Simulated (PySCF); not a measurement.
# Core-level binding energies of (Me)2Al-S-SiH3

Species: (Me)2Al-S-SiH3, C2H9AlSSi.
Z-matrix (Å and degrees, PBE0-D3(BJ)/def2-SVP geometry), rows numbered from 1:
```
Al
C   1  1.9495
C   1  1.9543  2  125.61
S   1  2.2065  2  115.15  3  -179.27
Si  4  2.1444  1  101.68  2  -179.66
H   2  1.1041  1  110.07  3    93.11
H   2  1.1020  1  112.14  3   -25.92
H   2  1.1015  1  112.13  3  -148.09
H   3  1.1028  1  112.38  2  -131.44
H   3  1.1039  1  110.83  2   109.49
H   3  1.1019  1  111.58  2   -10.06
H   5  1.4913  4  107.03  1   176.89
H   5  1.4950  4  111.81  1    57.64
H   5  1.4946  4  111.90  1   -63.93
```

Theory: delta-SCF UKS SCAN, pcX-2 on the ionised atom, pcseg-1 elsewhere, spin-free X2C in PySCF 2.14.0. These are vertical core ionisation energies against the vacuum level, from separate self-consistent calculations with and without the core hole.

Task: What binding energy does each computed site have?

Result: 
```
atom(s)   bonded to     level  binding energy (eV)  2p1/2 (eV)  count
     S4   Si and Al      S 1s              2475.93           –      1
    Si5   S and 3 H     Si 1s              1846.90           –      1
    Al1   S and 2 C     Al 1s              1566.55           –      1
  C2/C3  3 H and Al      C 1s               289.75           –      2
     S4   Si and Al   S 2p3/2               168.15      169.38      1
    Si5   S and 3 H  Si 2p3/2               107.06      107.69      1
```

Task: Express the binding energy of Al 1s of Al1 in atomic units and per mole.

Result: 1566.55 eV = 57.5697 Eh = 151149 kJ/mol.

One atom of each set of topologically equivalent atoms was ionised and stands for the set; in this conformer not all members are related by symmetry, and their own values weren't computed. For 2p shells one spin-free hole was relaxed; a mean-field spin–orbit operator and the ground-state splitting of the three 2p orbitals were then diagonalised within the shell. The shell's mean is (2 × 2p3/2 + 2p1/2)/3, and the degeneracies 2j + 1 give areas of 2:1. 2p1/2 minus 2p3/2 (ligand field included): S 1.23 eV, Si 0.62 eV. One conformer (not necessarily the lowest) at the PBE0-D3(BJ)/def2-SVP geometry, without solvent, vibrations or thermal averaging.

Timing: the PySCF run behind this (14 atoms in its input) took 2 min of wall time on one thread of Intel Xeon at 2.5 GHz, with a peak memory of 0.7 GiB. The host was shared with other jobs, which can slow a run.
